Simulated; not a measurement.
# Which is lower?

The two ends of one reaction step of CH5AlClNO, singlet (PBE0-D4/def2-TZVP).

A:

```xyz
10
angstrom
Al -0.4497 0.1944 0.6379
N 1.1479 -0.9620 0.2987
O -1.4515 -0.1560 -0.7211
C -0.8826 1.2060 -0.8876
H 1.1065 -1.1720 -0.6957
Cl -0.6861 -0.0123 2.7251
H 1.1018 -1.8380 0.8120
H 2.0445 -0.5330 0.5037
H -1.6558 1.9768 -0.8806
H -0.2749 1.2960 -1.7924
```

B:

```xyz
10
angstrom
Al -0.1408 -0.2959 1.1506
N 1.3016 -1.2320 0.7995
O -0.9140 0.6646 0.0186
C -0.7407 1.0027 -1.3242
H 0.1459 0.5342 -1.7706
Cl -0.9465 -0.3725 3.0738
H 1.7720 -1.2697 -0.0890
H 1.7720 -1.8106 1.4754
H -0.6352 2.0876 -1.4276
H -1.6143 0.6917 -1.9065
```

Computed with an electronic-structure code (basis: def2-TZVPP); correlated methods freeze the cores. B3LYP uses VWN-RPA correlation.

Task: Which structure is lower at CCSD(T), and by how much? (Judge from chemistry; the value comes from the calculation.)

Result: The calculation gives: B, by 171.4 kJ/mol (electronic energy, against the other). By their contacts, A is CH₅AlClNO ([NH3][Al]1([Cl])[CH2][O]1) and B is CH₅AlClNO ([CH3][O][Al]([NH2])[Cl]).

All methods give the same order:

```json
{"method": "SPW92", "E(B) − E(A) (kJ/mol)": "-149.5"}
{"method": "PBE-D4", "E(B) − E(A) (kJ/mol)": "-153.4"}
{"method": "BLYP-D4", "E(B) − E(A) (kJ/mol)": "-169.4"}
{"method": "r2SCAN-D4", "E(B) − E(A) (kJ/mol)": "-164.5"}
{"method": "B97M-V", "E(B) − E(A) (kJ/mol)": "-167.0"}
{"method": "PBE0-D4", "E(B) − E(A) (kJ/mol)": "-164.6"}
{"method": "B3LYP-D4", "E(B) − E(A) (kJ/mol)": "-177.7"}
{"method": "r2SCAN0-D4", "E(B) − E(A) (kJ/mol)": "-172.3"}
{"method": "BHLYP-D4", "E(B) − E(A) (kJ/mol)": "-190.6"}
{"method": "CAM-B3LYP-D4", "E(B) − E(A) (kJ/mol)": "-182.1"}
{"method": "wB97X-V", "E(B) − E(A) (kJ/mol)": "-172.7"}
{"method": "wB97M-V", "E(B) − E(A) (kJ/mol)": "-170.3"}
{"method": "B2PLYP", "E(B) − E(A) (kJ/mol)": "-177.9"}
{"method": "PBE-QIDH", "E(B) − E(A) (kJ/mol)": "-172.1"}
{"method": "RPA on PBE", "E(B) − E(A) (kJ/mol)": "-167.5"}
{"method": "HF", "E(B) − E(A) (kJ/mol)": "-212.0"}
{"method": "MP2", "E(B) − E(A) (kJ/mol)": "-172.8"}
{"method": "CCSD", "E(B) − E(A) (kJ/mol)": "-178.8"}
{"method": "CCSD(T)", "E(B) − E(A) (kJ/mol)": "-171.4"}
```

No T1 diagnostic of these runs exceeds 0.012.

Labels in which every atom is bracketed show which atoms are joined, not bond orders.

For scale, one of the runs: CCSD(T)/def2-TZVPP, 247 basis functions, launched by `dft run in.yaml --threads 4 --pin off --events-out ev --progress --plain --max-ram 9574MiB`. Time: 2.6 min of wall clock on 4 CPU threads of an Arm Neoverse V1; the host was shared. Peak host memory: 5 GiB.
